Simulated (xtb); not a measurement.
Species: [Ir(CO)] (charge 0, multiplicity 2).

Task: Give a relaxed geometry from GFN2-xTB (xtb).

Result: This is not unique; one that fits is the end point of this relaxation (other conformers can exist).
Cartesian coordinates (Å) in one orientation:
```xyz
3

Ir     0.132     0.225     0.111
O      1.500     2.626     1.275
C      0.968     1.691     0.822
```
